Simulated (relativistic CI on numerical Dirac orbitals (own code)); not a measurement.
## Line list: Electric-dipole lines, Mc27+

Calculated at this level of theory: Dirac-Coulomb-Breit CI, separate exchange-only KLI orbitals for each configuration, model QED (radiative potential, 1s self-energy scaled to tabulated hydrogen-like ionisation energies up to Z = 110 and extrapolated), unscaled Slater integrals (own radial code, finite nucleus).

Configurations in the expansion (outside the closed core [Kr] 4d10 4f14 5p6 5d10): 5s²5f⁸6s², 5s²5f¹⁰, 5s²5f⁹6s, 5s²5f⁸6s6p, 5s²5f⁶6s²6p², 5s²5f⁷6s²7s, 5s5f⁹6s², 5f¹⁰6s². The list is cut by size and lacks configurations that can hold low levels.

```csv
λ vac (Å),Lower,Upper,A (s⁻¹),E lower (eV),E upper (eV)
287.30,5s²5f⁸6s² ⁵G6 [1],5s²5f⁹6s ³H°6 [396],1.29e+07,0.0000,43.1547
290.01,5s²5f⁸6s² ⁵G6 [1],5s²5f⁹6s ⁵L°7 [388],2.98e+07,0.0000,42.7522
291.08,5s²5f⁸6s² ⁵G6 [1],5s²5f⁸6s6p ⁷F°6 [383],1.03e+09,0.0000,42.5950
293.15,5s²5f⁸6s² ³F4 [2],5s²5f⁹6s ³F°4 [395],7.93e+07,0.8439,43.1379
293.61,5s²5f⁸6s² ⁵G6 [1],5s²5f⁹6s ³H°6 [370],2.35e+08,0.0000,42.2273
293.62,5s²5f⁸6s² ³F4 [2],5s²5f⁹6s ³I°5 [393],1.38e+07,0.8439,43.0701
294.60,5s²5f⁸6s² ⁵G6 [1],5s²5f⁹6s ³I°6 [369],1.71e+07,0.0000,42.0863
295.42,5s²5f⁸6s² ³F4 [2],5s²5f⁹6s ³H°4 [389],1.20e+07,0.8439,42.8129
296.36,5s²5f⁸6s² ³F4 [2],5s²5f⁹6s ³H°5 [386],2.53e+07,0.8439,42.6791
298.43,5s²5f⁸6s² ⁵G6 [1],5s²5f⁹6s ⁵G°5 [358],7.76e+06,0.0000,41.5457
298.61,5s²5f⁸6s² ³F4 [2],5s²5f⁹6s ⁵F°3 [373],2.04e+07,0.8439,42.3651
304.73,5s²5f⁸6s² ⁵G6 [1],5s²5f⁹6s ⁵L°6 [337],2.03e+07,0.0000,40.6871
305.38,5s²5f⁸6s² ⁵G6 [1],5s²5f⁹6s ³H°5 [336],8.73e+06,0.0000,40.6002
305.67,5s²5f⁸6s² ⁵G6 [1],5s²5f⁹6s ³I°7 [334],8.92e+06,0.0000,40.5615
308.80,5s²5f⁸6s² ⁵G6 [1],5s²5f⁹6s ⁵H°6 [327],1.88e+07,0.0000,40.1501
326.95,5s²5f⁸6s² ⁵G6 [1],5s²5f⁹6s ³I°7 [289],6.64e+06,0.0000,37.9217
333.30,5s²5f⁸6s² ⁵G6 [1],5s²5f⁹6s ⁵I°7 [275],1.73e+07,0.0000,37.1992
342.24,5s²5f⁸6s² ⁷F5 [5],5s²5f⁸6s6p ⁷F°6 [383],3.26e+07,6.3673,42.5950
349.47,5s²5f⁸6s² ⁷F6 [6],5s²5f⁸6s6p ⁷F°6 [383],3.37e+07,7.1176,42.5950
353.13,5s²5f⁸6s² ⁷F6 [6],5s²5f⁹6s ³H°6 [370],1.78e+07,7.1176,42.2273
```

Terms are leading LS components. Brackets give the number of a level in order of energy, since labels repeat. The list gives strong lines, with weight on those to low levels, without lines whose two gauges differ by over a factor of 2.5, among the lowest 400 of 9554 levels, so that lines to higher ones, which can be the strongest, are missing. Levels whose partners in the same complex of configurations lie outside the list can be far off, and so can their lines. Rates are taken at the computed energies, electric ones in the length gauge.

At this charge transitions that keep the count of f electrons are usually good to a few per cent. Terms inside the open d or f shell come out 10 to 20 % too wide with unscaled integrals. Levels that differ in their count of f electrons can be misplaced by several ten thousand cm⁻¹, since the correlation energy of f electrons is missing or only estimated; rates across such gaps can be off by orders of magnitude.

(1) From the table, what is the radiative lifetime of 5s²5f⁸6s6p ⁷F°6?

Answers

(1) The listed rates from this level add up to about 1.10e+09 s⁻¹, 100 % of its decay; with all channels τ = 9.07e-10 s.

LS names give the leading component of a level, which can be under half, so a name can repeat, a term be missing and a line seem to break the LS rules.

The run behind this needed 30 s on one thread (processor not recorded).
